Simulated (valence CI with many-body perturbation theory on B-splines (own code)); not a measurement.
## Hyperfine factors and g values of Cf LX

Calculated by valence CI with perturbative core correlation (CI+MBPT): three valence electrons over a frozen Dirac-Fock core [Kr], a basis of 7 s, 7 p, 8 d, 6 f, 4 g, 1 h functions for each j, with the one-electron correlation potential Σ1, the two-electron term Σ2, the three-electron term Σ3, Breit, model QED; selected CI, second order for the rest, scaled by the run's own slope (own B-spline code, finite nucleus).

The last digits are not significant, and no measured levels were compared; by estimate large intervals hold to a few tenths of a per cent, small ones and those within an open d or f shell to about a per cent. Excitations out of the core, of the other parity, are not computed and may begin above about 202 eV (a cautious bound); beyond it only levels of the ground parity were kept, without lifetimes.

A/g_I is the dipole constant over the nuclear g factor μ/I (μ in nuclear magnetons, uniformly magnetised nucleus), B/Q the quadrupole constant per barn. Both hold the static response of the core; the bare values leave it out. Large factors of s and p1/2 electrons are usually good to 5 to 10 %; those of open d and f shells near neutrality can be off by tens of per cent, and small factors of p3/2, d and f electrons come from cancelling terms and can be off by a factor of two or in sign, in half-filled shells by more. B is blank for J = 1/2, where it vanishes, and for nearly pure S terms. Energies count from the lowest level.

Levels are named by their leading jj configuration (3d3/2^4 stands for four electrons in 3d with j = 3/2), which in mixed levels can hold well under half, so a name can repeat and another be missing. Letters in brackets count levels of one name in rising energy.

```
                    Level  E (cm⁻¹)      g  A/g_I (MHz)  A/g_I bare  B/Q (MHz/b)  B/Q bare
          (4d3/2^3) J=3/2         0  0.755        90200       88200       -66600    -64800
(4d3/2^2 4d5/2) J=5/2 [a]    616620  1.060        49500       49600       -36200    -35400
    (4d3/2^2 4d5/2) J=3/2    641840  1.152        39000       39700        -8280     -7980
    (4d3/2^2 4d5/2) J=9/2    665580  1.023        56900       56800        69400     66700
    (4d3/2^2 4d5/2) J=7/2    667860  1.029        55200       55100        29000     27900
    (4d3/2^2 4d5/2) J=1/2    668470  1.773       -46400      -41500                       
(4d3/2^2 4d5/2) J=5/2 [b]    781590  1.201        32900       34000       111000    107000
(4d3/2 4d5/2^2) J=7/2 [a]   1273900  1.139        37700       38300       -14200    -14000
    (4d3/2 4d5/2^2) J=9/2   1299700  1.128        41400       42000        14300     13400
(4d3/2 4d5/2^2) J=3/2 [a]   1319000  1.093        47800       48200       -59700    -57700
    (4d3/2 4d5/2^2) J=1/2   1333700  1.547       -24400      -21100                       
(4d3/2 4d5/2^2) J=5/2 [a]   1334500  1.334         8580       10500        65500     63200
   (4d3/2 4d5/2^2) J=11/2   1343900  1.082        47400       47600       127000    123000
(4d3/2 4d5/2^2) J=7/2 [b]   1382400  1.074        49600       49800        26500     25900
(4d3/2 4d5/2^2) J=5/2 [b]   1384300  1.070        51500       51800       -23300    -22500
(4d3/2 4d5/2^2) J=3/2 [b]   1479500  0.848        83100       81800        86000     83300
          (4d5/2^3) J=9/2   1957200  1.176        32200       33100         4340      4220
          (4d5/2^3) J=3/2   2017100  1.171        32500       33400         1530      1450
          (4d5/2^3) J=5/2   2063600  1.177        32200       33100         4000      3880
```

Run time: the run behind this took 43 s of wall time on one thread of Intel Xeon at 2.3 GHz. The host was shared, so the time is rough.
